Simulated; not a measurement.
A made-up structure of C2H2ClSi (charge -1), closed shell:

Cl1  (-1.117, -0.899, -1.986)
Si2  (0.049, 0.234, -0.600)
C3  (-0.646, 0.939, 0.984)
C4  (0.126, -0.180, 1.104)
H5  (1.170, 0.698, -1.460)
H6  (-0.370, 0.617, 1.955)
(Å)

It is relaxed with PBE-D4/def2-SVPD and then PBE0-D4/def2-TZVPD. Atoms count as bonded within 1.22 times the sum of their covalent radii (H–H: 0.88 Å). The end point is not checked to be a true minimum.

(1) Does its bonding change? (Judge from chemistry; the calculation decides.)

Results:

(1) Computed: Yes. Formed: none; broken: C4–H6.

Where it ends: The first stage lowers the energy by 2.76 eV in 16 steps. It ends as C₂H₂ClSi ([Cl][SiH]1[C][CH]1), total charge -1:
Cl1  (-1.220, -0.781, -1.946)
Si2  (0.145, 0.120, -0.572)
C3  (-0.332, 0.564, 1.057)
C4  (0.457, -0.546, 1.145)
H5  (1.025, 0.892, -1.490)
H6  (-0.864, 1.159, 1.802)
(Å)

Labels in which every atom is bracketed show which atoms are joined, not bond orders.

For scale, one of the runs: PBE0-D4/def2-TZVPD relaxation, 181 basis functions, launched by `dft run in.yaml --threads 2 --pin off --events-out ev --progress --plain --max-ram 4352MiB`. Hardware: 2 CPU threads of an Intel Xeon Platinum 8175M, shared host. Wall time about 62 s.
